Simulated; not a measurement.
Trial structure: [W(O)2(OH)2]+ (intended: bonds 2 H–O, 4 O–W), bond O4-H5 stretched by 1.4 A.

```xyz
7

W      0.4869     0.1581     0.1750
O      1.6016     0.9546    -0.8232
O      1.2846    -0.6437     1.4377
O     -0.4668    -1.0853    -0.8361
H     -1.0775    -2.8977    -2.2309
O     -0.7098     1.3934     0.8928
H     -1.1191     2.1203     1.3845
```
Charge +1, spin multiplicity 2.

Problem. Describe the outcome of relaxing it with B3LYP (VWN5)/def2-TZVP with def2 ECPs, unrestricted.

Solution. After 25 energy evaluations the energy has fallen by 5.67 eV and the intended bonds are there. Against the start: Newly counted as bonds: O4–H5 (2.37 → 0.97 Å). The end point (Cs): minimum.

Final geometry:
```xyz
7

W      0.2959    -0.0302     0.0821
O      1.4728     0.7479    -0.8706
O      1.4025    -0.7960     1.3197
O     -0.6278    -1.2993    -0.8481
H     -0.6623    -1.8427    -1.6502
O     -0.8550     1.1468     0.8687
H     -1.0261     2.0731     1.0982
```

At the end point <S²> = 0.78. Spin–orbit coupling is left out, which matters for heavy atoms. The multiplicity was held at 2; other spin states were not compared, and one may lie lower. Bonds are judged by distance (1.2 times the sum of covalent radii, 1.32 for bridging hydrogen, 1.5 where pieces are held stiffly; atoms across a flat four-ring of two O, N, S or halogen bridges, and doubly bridged s-block atoms, are not joined).
